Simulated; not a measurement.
Ca I, 20 electrons, occupied as [Ar] 4s2. Calculated with a radial shooting solver on a logarithmic mesh with Libxc functionals: scalar-relativistic Kohn-Sham, LDA (Slater exchange, Perdew-Wang correlation), spin-polarised, spherical densities, point nucleus.

Local quantities along the radius. ELF = 1/(1 + alpha^2) is the electron localisation function; alpha = (tau - tau_W)/tau_unif compares the Pauli kinetic energy density with that of the uniform gas (summed over spins). tau is taken from the large components.

r (bohr),ELF,alpha
0.005671,1.000,0.01488
0.007444,1.000,0.01625
0.00977,1.000,0.01835
0.01282,1.000,0.02162
0.01683,0.999,0.02689
0.0221,0.999,0.03592
0.029,0.997,0.05257
0.03807,0.993,0.08649
0.04997,0.974,0.1640
0.06559,0.885,0.3607
0.08609,0.580,0.8516
0.113,0.284,1.589
0.1483,0.313,1.480
0.1947,0.612,0.7964
0.2555,0.819,0.4700
0.3354,0.845,0.4282
0.4403,0.592,0.8310
0.5779,0.125,2.651
0.7585,0.326,1.436
0.9956,0.832,0.4496
1.307,0.860,0.4037
1.715,0.606,0.8068
2.252,0.130,2.590
2.955,0.213,1.922
3.879,0.925,0.2856
5.092,0.999,0.03188
6.683,1.000,0.003287
8.772,1.000,0.0002709
11.51,1.000,0.00001417

On this mesh the ELF has minima near r = 0.13, 0.58, 2.6 bohr, which separate the shells, and maxima near 0.29 (0.85), 1.1 (0.87).

Self-consistent cycle (total energy in hartree, residual of the potential): 1: -678.574635, 1e+00; 2: -678.651693, 9e-01; 3: -678.690694, 1e-01; 4: -678.691499, 7e-03; 5: -678.691491, 8e-04; 6: -678.691489, 4e-04; 7: -678.691489, 5e-06; 8: -678.691489, 1e-06; 9: -678.691489, 3e-07; 10: -678.691489, 1e-07; 11: -678.691489, 3e-08; 12: -678.691489, 1e-09.

The run behind this took 0.15 s on one thread of Arm Neoverse V2. The host was shared with other jobs.
